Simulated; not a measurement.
Born–Oppenheimer molecular dynamics of C2H8O2Si (13 atoms, charge 0, multiplicity 1). It starts at the highest image of a converged band. Of that band: Neighbouring images differ by up to 1.3 eV, so the band resolves the path poorly. A vibrational analysis at the climbing image gives one clearly imaginary mode, 1259i cm⁻¹: a first-order saddle point.

All numbers below come from an electronic-structure code, RKS PBE-D4/cc-pVDZ.

```json
{"ensemble": "NVE (velocity Verlet)", "time step": "0.5 fs", "steps asked": "200", "starting velocities drawn for": "100 K", "seed": "11942"}
```

First frame:

```xyz
13
Properties=species:S:1:pos:R:3
O -1.126 1.160 0.048
C -0.933 0.023 0.923
C 0.549 -0.338 0.886
Si 1.130 -0.954 -0.847
O 0.644 0.560 -1.970
H -2.088 1.312 -0.034
H -1.262 0.289 1.955
H -1.549 -0.844 0.581
H 0.750 -1.138 1.632
H 1.154 0.545 1.190
H 0.185 -0.699 -2.136
H 2.656 -0.905 -0.800
H -0.089 0.955 -1.413
```

(1) How far do the bonds stretch over the last three quarters of this one trajectory? (Pairs bonded in most of those frames.)

## Answers

(1) 
```
   bond  mean (Å)  spread (Å)  shortest  longest
  O1–C2     1.464       0.020      1.43     1.50
  O1–H6     0.978       0.003      0.97     0.98
  C2–C3     1.521       0.017      1.50     1.55
  C2–H7     1.115       0.007      1.10     1.13
  C2–H8     1.118       0.009      1.10     1.13
 C3–Si4     1.991       0.022      1.93     2.03
  C3–H9     1.117       0.006      1.11     1.13
 C3–H10     1.112       0.003      1.11     1.12
Si4–H12     1.574       0.023      1.53     1.62
 O5–H11     0.989       0.039      0.92     1.06
 O5–H13     1.016       0.031      0.96     1.07
```

Mean temperature of the second half: 322 K. The conserved energy stayed within 0.14 meV per atom of its start (net change 0.073 meV per atom), so the integration is sound. The system heated up, since it started high on the potential surface and ran downhill. A run of 0.1 ps of so small a system gives no equilibrium averages. The orbitals stay closed-shell, which can raise the energy where a bond breaks towards radicals; this wasn't checked here.

Run time: 7.4 min on 2 threads of Arm Neoverse V2, on a shared host, peak memory 0.15 GiB.
